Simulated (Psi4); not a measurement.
Consider the atomization: `[Br][Mg][Br]` → 2 Br• + Mg (atom).

Gas-phase electronic energies from Psi4, PBE0-D4/def2-TZVP geometries. CBS: MP2 limit from def2 TZ/QZ plus the TZ coupled-cluster correction, frozen cores. Functionals use def2-TZVPP. B3LYP here is the variant with VWN-RPA as its local correlation; programs differ in this. No spin–orbit coupling; open shells (•) take unrestricted orbitals. Spin–orbit coupling would lower the free atoms: clearly for Br. Bonds to Br, Mg are less sure, by a few kJ/mol each and by 10 to 20 in all where they break to atoms, as the def2 sets lack core-valence functions. Scalar relativity is left out up to krypton.

| level | ΔE (kJ/mol) | difference from CCSD(T)/CBS |
| --- | --- | --- |
| PBE-D4 | 685.6 | -28.9 |
| r2SCAN-D4 | 719.8 | 5.3 |
| PBE0-D4 | 688.2 | -26.3 |
| B3LYP-D4 | 663.9 | -50.6 |
| ωB97M-V | 669.8 | -44.7 |
| PBE | 680.0 | -34.5 |
| r2SCAN | 718.6 | 4.1 |
| PBE0 | 683.3 | -31.2 |
| B3LYP | 654.7 | -59.8 |
| HF/def2-TZVPP | 556.8 | -157.7 |
| MP2/def2-TZVPP | 706.1 | -8.4 |
| CCSD/def2-TZVPP | 651.3 | -63.2 |
| CCSD(T)/def2-TZVPP | 663.9 | -50.6 |
| HF/def2-QZVPP | 558.3 | -156.2 |
| MP2/def2-QZVPP | 735.8 | 21.3 |
| HF/CBS(def2) | 558.6 | -155.9 |
| MP2/CBS(def2) | 756.8 | 42.3 |
| CCSD/CBS(def2) | 702.0 | -12.5 |
| CCSD(T)/CBS | 714.5 | 0 |

Largest T1 diagnostic among the species: 0.009.

In def2-TZVPP, CCSD(T) changes the Hartree–Fock value by +107.1 kJ/mol (the triples alone add +12.5 kJ/mol) and MP2 by +149.3 kJ/mol; breaking electron pairs costs correlation energy, which Hartree–Fock lacks. The D4 term adds +9.2 kJ/mol with B3LYP and +4.9 kJ/mol with PBE0; it sums over pairs of atoms, weighted by their polarisabilities, and B3LYP, whose exchange is more repulsive, gets the larger term.

All Psi4 runs use density fitting.
